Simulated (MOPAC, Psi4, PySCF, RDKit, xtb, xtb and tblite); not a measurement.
Internal rotation in C7H13F3, SMILES C(CCC(C)(C)C)(F)(F)F. Scanned: dihedral C2–C5–C6–C7; all other coordinates were relaxed at GFN2-xTB. Points at φ and −φ are mirror images.

Geometry of the scan point at 80° (Å):
```
23

C     -1.7985    -0.2853     1.4259
C     -0.9962    -0.0892     0.1333
C     -1.0412    -1.3854    -0.6784
C     -1.6416     1.0430    -0.6681
C      0.4460     0.2636     0.5553
C      1.5523     0.1854    -0.5038
C      1.6468     1.3732    -1.4458
F      2.9160     1.5587    -1.8596
F      1.2635     2.5331    -0.8979
F      0.9254     1.2226    -2.5694
H     -2.8428    -0.4827     1.1974
H     -1.4113    -1.1252     1.9988
H     -1.7487     0.6064     2.0465
H     -0.6276    -1.2433    -1.6738
H     -2.0724    -1.7099    -0.7949
H     -0.4910    -2.1777    -0.1747
H     -2.6938     0.8245    -0.8362
H     -1.1731     1.1656    -1.6385
H     -1.5715     1.9848    -0.1285
H      0.7340    -0.4373     1.3424
H      0.4480     1.2627     0.9951
H      1.4584    -0.7120    -1.1146
H      2.5152     0.1441     0.0115
```

Methods: GFN2-xTB (xtb and tblite); MMFF94 // GFN2-xTB (RDKit); PBE/def2-SVP // GFN2-xTB (Psi4); PBE-D3(BJ)/def2-SVP // GFN2-xTB (Psi4); UFF // GFN2-xTB (RDKit); PM3, restricted, heats of formation // GFN2-xTB (MOPAC); PM6, restricted, heats of formation // GFN2-xTB (MOPAC); GFN1-xTB // GFN2-xTB (xtb); RKS-B3LYP/6-31G* = restricted B3LYP/6-31G*, spherical d, density fitting // GFN2-xTB (PySCF); RKS-LDA (SVWN5)/6-31G* = restricted LDA (SVWN5)/6-31G*, spherical d, density fitting // GFN2-xTB in PySCF; RMP2/3-21G = restricted MP2 (frozen core)/3-21G // GFN2-xTB run with PySCF 2.14.0; RHF/3-21G = restricted Hartree-Fock/3-21G, density fitting // GFN2-xTB run with PySCF 2.14.0.

Least-squares fit of E(φ) = a0 + Σ (a_n cos nφ + b_n sin nφ), n = 1 to 4, to the 18 scan points, in kJ/mol above the lowest point of each profile (levels whose profile four harmonics don't fit are not listed):

```tsv
method	a0	a1	b1	a2	b2	a3	b3	a4	b4	rms of fit
GFN2-xTB	14.68	15.71	0.00	5.90	0.00	5.91	0.00	1.73	0.00	0.61
MMFF94	23.61	20.59	0.00	3.91	0.00	7.36	0.00	3.01	0.00	2.77
PBE/def2-SVP	13.86	14.22	0.00	5.81	0.00	6.32	0.00	2.03	0.00	1.12
PBE-D3(BJ)/def2-SVP	12.60	13.24	0.00	6.20	0.00	6.52	0.00	2.18	0.00	1.15
UFF	34.60	36.32	0.00	11.64	0.00	10.49	0.00	3.39	0.00	2.46
PM3	19.46	23.35	0.00	7.64	0.00	4.39	0.00	1.30	0.00	0.84
PM6	16.11	19.83	0.00	6.72	0.00	3.83	0.00	1.28	0.00	0.44
GFN1-xTB	10.83	11.87	0.00	4.94	0.00	4.55	0.00	1.44	0.00	0.78
RKS-B3LYP/6-31G*	14.67	15.00	0.00	5.61	0.00	6.19	0.00	2.22	0.00	1.25
RKS-LDA (SVWN5)/6-31G*	10.68	11.02	0.00	6.38	0.00	6.87	0.00	2.27	0.00	1.47
RMP2/3-21G	12.43	11.11	0.00	6.44	0.00	8.69	0.00	2.22	0.00	1.63
RHF/3-21G	16.28	15.25	0.00	6.50	0.00	8.28	0.00	2.04	0.00	1.43
```
